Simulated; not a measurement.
Basis-set extrapolation for C$_{2}$H$_{5}$BO$_{2}$, SMILES `CBOC=O` (PBE0-D4/def2-TZVP geometry, frozen core). Multiplicity 1, RHF reference.

```tsv
	def2-TZVPP	def2-QZVPP
HF	-253.216880	-253.228712
MP2 correlation	-0.889083	-0.953994
CCSD(T) correlation	-0.953479	not run
```

Energies in hartree. Use E(X) = E(∞) + A·exp(−7.88·√X) for Hartree–Fock and E(X) = E(∞) + B·X^(−2.97) for correlation, with X = 3 and 4, and add CCSD(T) minus MP2 of the smaller set to the MP2 limit.

Question: What is the CCSD(T) energy at the basis-set limit?

Answer: HF limit: -253.228712 + (-0.011832) × 0.13774 = -253.23034. MP2 limit: -0.953994 + (-0.064911) × 0.74074 = -1.00208. Higher-order term: -0.953479 − (-0.889083) = -0.06440. Total: -254.29682 hartree, 332.0 kJ/mol below CCSD(T)/def2-TZVPP.

Wall-clock times of runs on this molecule (10 atoms): PBE0-D4/def2-TZVPP single point, 2.3 s; PBE0-D4/def2-TZVP vibrational analysis, 1.9 min. They ran on 2 threads of Intel Xeon Platinum 8488C. The hosts were shared, and the program was a development build.
